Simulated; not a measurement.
Species: the neptunium ion Np34+. Configuration: [Ar] 3d10 4s2 4p4 4d10 4f13 5f2 (not the ground configuration). Calculated with a radial shooting solver on a logarithmic mesh with Libxc functionals: scalar-relativistic Kohn-Sham, PBE, spin-polarised, spherical densities, point nucleus; open shells are filled with parallel spins first (spin-orbit coupling, left out, can overturn this in heavy ions).

Local quantities along the radius. ELF = 1/(1 + alpha^2) is the electron localisation function; alpha = (tau - tau_W)/tau_unif compares the Pauli kinetic energy density with that of the uniform gas (summed over spins); 4 pi r^2 rho is in e/bohr. tau is taken from the large components.

r (bohr),ELF,alpha,4 pi r^2 rho
0.001188,1.000,0.02184,29.34
0.001547,0.999,0.02556,40.35
0.002015,0.999,0.03105,54.36
0.002624,0.998,0.03951,71.28
0.003417,0.997,0.05328,90.27
0.004449,0.994,0.07719,109.3
0.005793,0.985,0.1220,125.2
0.007543,0.957,0.2126,133.8
0.009822,0.858,0.4064,132.7
0.01279,0.612,0.7963,123.9
0.01665,0.369,1.307,116.9
0.02169,0.357,1.343,124.3
0.02824,0.559,0.8879,150.2
0.03677,0.731,0.6061,177.2
0.04788,0.700,0.6554,177.4
0.06234,0.452,1.101,152.5
0.08118,0.373,1.298,145.2
0.1057,0.611,0.7981,167.8
0.1376,0.677,0.6904,162.8
0.1792,0.404,1.215,119.5
0.2334,0.400,1.224,107.3
0.3039,0.662,0.7140,112.4
0.3957,0.638,0.7541,74.51
0.5152,0.272,1.638,26.97
0.6709,0.065,3.806,7.776
0.8736,0.048,4.438,2.775
1.138,0.010,9.956,0.5417
1.481,0.000,56.57,0.03017
1.929,0.000,989.0,0.0003164

On this mesh the ELF has minima near r = 0.019, 0.071, 0.20 bohr, which separate the shells, and maxima near 0.042 (0.74), 0.12 (0.69), 0.35 (0.69).

Cost: the calculation behind this needed 0.26 s of wall time on one thread (processor not recorded).
